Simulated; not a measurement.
A set of 12 reactions (substitution), with CCSD(T)/CBS values in kJ/mol:

```
                                                                               reaction     ΔE
`C[O][In]([CH3])[F]` + `[NH]1[AlH][SiH2]1` → `C[N]1[AlH][SiH2]1` + `[CH3][In]([OH])[F]`  -22.0
         `CC[AsH][SiH3]` + `[NH2][Al]([F])[Br]` → `C[NH][Al]([F])[Br]` + `C[AsH][SiH3]`   42.1
                                          `CCCCCCl` + `O[SiH3]` → `CCCO[SiH3]` + `CCCl`   44.2
                                           `[SiH3]CSCS` + H₂Te → `SC[TeH]` + `[SiH3]CS`  -10.1
                                            `BC(C)C=N` + `O[Si]S` → `CS[Si]O` + `BCC=N`   -4.6
                                   `C[CH](C)[SnH3]` + `CCCCN` → `CCCCNC(C)C` + `[SnH4]`   35.3
                                                   `CC(C)CCCl` + HCl → `ClCCCl` + `CCC`   30.2
                                            `BCC(C)N` + `N[SiH3]` → `BCN[SiH3]` + `CCN`   51.1
                                                         `BCC(C)N` + HI → `BCI` + `CCN`  -20.7
        `[CH3][Sb]([NH2])[SH]` + `[OH][SnH2][Br]` → `C[O][SnH2][Br]` + `[NH2][SbH][SH]`   93.0
                                `O=CNCF` + `N[SiH2][SiH3]` → `FCN[SiH2][SiH3]` + `NC=O`   -1.9
                                    `O[SiH2]C(F)[TeH]` + NH₃ → `NC(F)[TeH]` + `O[SiH3]`   50.6
```

Isolated molecules relaxed with PBE0-D4/def2-TZVP; ΔE leaves out vibrations. CCSD(T)/CBS adds triple-zeta CCSD(T) − MP2 to the extrapolated MP2 energy (def2 sets, frozen cores). This one scheme is used for every species. Functionals use def2-TZVPP. B3LYP here is the variant with VWN-RPA as its local correlation; programs differ in this. def2 core potentials past Kr. For As, Br, I, In, Sb, Sn, Te outer-core shells are correlated without core-valence functions, which leaves a few kJ/mol of doubt a bond. Scalar relativity is left out up to krypton. Each species was taken in one conformer, which may not be the lowest. Close contacts that the SMILES don't draw, and that count in the energies: I···B 2.50 Å in `BCI`.

Problem. Give the mean, mean absolute and largest difference (level minus CCSD(T)/CBS, kJ/mol) for: PBE0-D4, ωB97M-V, B2PLYP, PBE, B3LYP, HF/def2-TZVPP, MP2/def2-TZVPP, SCS-MP2/def2-TZVPP, CCSD/def2-TZVPP, CCSD(T)/def2-TZVPP, MP2/def2-QZVPP, HF/CBS(def2), MP2/CBS(def2), CCSD/CBS(def2). (Estimate.)

Solution. Computed: 
```json
{"level": "PBE0-D4", "mean": "-4.0", "mean absolute": "5.4", "largest": "-10.8"}
{"level": "ωB97M-V", "mean": "-1.8", "mean absolute": "5.1", "largest": "-12.1"}
{"level": "B2PLYP", "mean": "-4.8", "mean absolute": "5.4", "largest": "-11.7"}
{"level": "PBE", "mean": "-7.5", "mean absolute": "8.0", "largest": "-15.8"}
{"level": "B3LYP", "mean": "-7.9", "mean absolute": "8.8", "largest": "-19.6"}
{"level": "HF/def2-TZVPP", "mean": "-6.7", "mean absolute": "12.8", "largest": "-23.5"}
{"level": "MP2/def2-TZVPP", "mean": "0.8", "mean absolute": "2.6", "largest": "-5.4"}
{"level": "SCS-MP2/def2-TZVPP", "mean": "-1.6", "mean absolute": "2.4", "largest": "-7.8"}
{"level": "CCSD/def2-TZVPP", "mean": "-0.9", "mean absolute": "4.4", "largest": "10.2"}
{"level": "CCSD(T)/def2-TZVPP", "mean": "-0.9", "mean absolute": "3.3", "largest": "-8.1"}
{"level": "MP2/def2-QZVPP", "mean": "1.3", "mean absolute": "3.2", "largest": "8.2"}
{"level": "HF/CBS(def2)", "mean": "-6.8", "mean absolute": "12.7", "largest": "-22.8"}
{"level": "MP2/CBS(def2)", "mean": "1.7", "mean absolute": "4.4", "largest": "10.6"}
{"level": "CCSD/CBS(def2)", "mean": "0.0", "mean absolute": "1.5", "largest": "5.2"}
```

The largest T1 diagnostic in the set is 0.016, for `NC=O` (customary mark 0.02).

CCSD(T)/CBS is a level of theory with its own doubt, and the functionals carry their triple-zeta basis error, so these figures describe this set and don't rank the functionals.

Wall-clock times of runs on species here (2 to 25 atoms): PBE0-D4/def2-TZVPP single point (45 runs), 0.2 to 16 s each on 2 to 4 threads, plus one NVIDIA H100 GPU for 3 of the runs; B97M-V/def2-TZVPP single point (36 runs), 0.7 to 21 s each on 2 to 4 threads, plus one NVIDIA H100 GPU for 3 of the runs; CCSD(T)/def2-QZVPP single point (10 runs), 0.95 s to 9 min each on 2 to 4 threads, plus one NVIDIA H100 GPU for 4 of the runs; MP2/def2-QZVPP single point (34 runs), 4.3 to 43 s each on 2 to 4 threads, plus one NVIDIA H100 GPU for 3 of the runs; CCSD(T)/def2-TZVPP single point (45 runs), 0.25 s to 17 min each on 2 to 4 threads, plus one NVIDIA H100 GPU for 6 of the runs; PBE0-D4/def2-TZVP vibrational analysis (32 runs), 1.5 s to 3.4 min each on 2 to 4 threads. They ran on various AMD EPYC, Arm Neoverse and Intel Xeon processors (where recorded). Some hosts and some GPUs were shared, and the program was a development build.
